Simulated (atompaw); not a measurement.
## PBE PAW (atompaw) dataset for Sc, scalar-relativistic all-electron reference.

Input for atompaw 4.2.0.5:

```
Sc 21
GGA-PBE scalarrelativistic loggrid 1500 logderivrange -6 5 276
4 4 3 0 0 0
4 1 0
3 2 1
0 0 0
c
c
v
v
c
v
v
v
2
3.00 2.40 2.80 2.75
n
n
y
0.2
n
custom rrkj vanderbiltortho sinc
bessel
1.55
2.25
1.40
3.00
3.00
3.00
PWSCFOUT
UPFDX 0.0125d0 UPFXMIN -7.d0 UPFZMESH 21.d0
END
```

Command:

```bash
atompaw < Sc.input > Sc.log
```

The program printed (summary file):

```
Completed calculations for Sc (AE)

 Exchange-correlation type: GGA, Perdew-Burke-Ernzerhof

 Radial integration grid is logarithmic
 r0 =   3.8866614E-04 h =   8.1619889E-03   n =      1500 rmax =   8.0000000E+01

 Scalar relativistic calculation

 AEatom converged in  45 iterations
   nz     =  21.00
   delta  =       2.893769532359E-16

 All Electron Orbital energies:
  n  l      occupancy      energy
  1  0      2.0000000E+00 -3.2319348E+02
  2  0      2.0000000E+00 -3.4862534E+01
  3  0      2.0000000E+00 -4.0452967E+00
  4  0      2.0000000E+00 -3.0745482E-01
  2  1      6.0000000E+00 -2.8536564E+01
  3  1      6.0000000E+00 -2.4713603E+00
  4  1      0.0000000E+00 -1.0783538E-01
  3  2      1.0000000E+00 -2.3764864E-01

 Total energy
   Total                    :    -1528.11280959188798

 ---
 Completed calculations for Sc (SC)

 Exchange-correlation type: GGA, Perdew-Burke-Ernzerhof

 Radial integration grid is logarithmic
 r0 =   3.8866614E-04 h =   8.1619889E-03   n =      1500 rmax =   8.0000000E+01

 Scalar relativistic calculation

 SCatom converged in   4 iterations
   nz     =  21.00
   delta  =       6.960128517600E-17

 Valence Electron Orbital energies:
  n  l      occupancy      energy
   3  0      2.0000000E+00 -4.0452967E+00
   4  0      2.0000000E+00 -3.0745481E-01
   3  1      6.0000000E+00 -2.4713603E+00
   4  1      0.0000000E+00 -1.0783538E-01
   3  2      1.0000000E+00 -2.3764864E-01

 Total energy
   Total                    :    -1528.11280959211058
   Valence                  :     -156.62371017810233

 PAW parameters:
       lmax =            2
         rc =    3.0065182933998802
        irc =         1098
   rc_shape =    2.4118090862789989
    rc_vloc =    2.8164523532986756
    rc_core =    2.7708435742624768
   Vloc: truncated form - Vps(r)=A.sin(qr)/r for r<rc
   Projector type: RRKJ pseudization + Vanderbilt ortho.
   Sinc^2 compensation charge shape zeroed at   2.4118E+00

 Number of basis functions     6
 No.   n  nodes  l      Energy         Cp coeff         Occ
  1    3    2    0   -0.4045297E+01 -0.4179545E+00  0.2000000E+01
  2    4    3    0   -0.3074548E+00 -0.1790938E+01  0.2000000E+01
  3    3    1    1   -0.2471360E+01 -0.2152395E+00  0.6000000E+01
  4    4    2    1   -0.1078354E+00  0.2507624E+02  0.0000000E+00
  5    3    0    2   -0.2376486E+00 -0.4446359E+01  0.1000000E+01
  6  999    1    2    0.2000000E+00 -0.9255396E-01  0.0000000E+00

 Eigenvalues of overlap operator (in the basis of projectors):
    1        5.66792704E-02
    2        6.94102878E-02
    3        5.91741338E-01
    4        1.41713771E+01
    5        3.09231806E+01
    6        7.56661812E+01

 Orbital leakage outside PAW augmentation regions
   orb  is_core?  %out_of_sphere
   1 0    T           0.00
   2 0    T           0.00
   3 0    F           0.07
   4 0    F          66.88
   2 1    T           0.00
   3 1    F           0.35
   4 1    F          86.87
   3 2    F          14.26

 Summary of PAW energies
   Total valence energy     :   -156.62371100525235
   Smooth energy            :     38.07261175250623
   One center               :   -194.69632275775859
   Smooth kinetic           :     39.52753656498771
   Vloc energy              :     11.94344881148565
   Smooth exch-corr         :    -15.28539865483646
   One-center xc            :    -62.46009261729579
```

The run took about 18 s on one core of a shared server CPU.
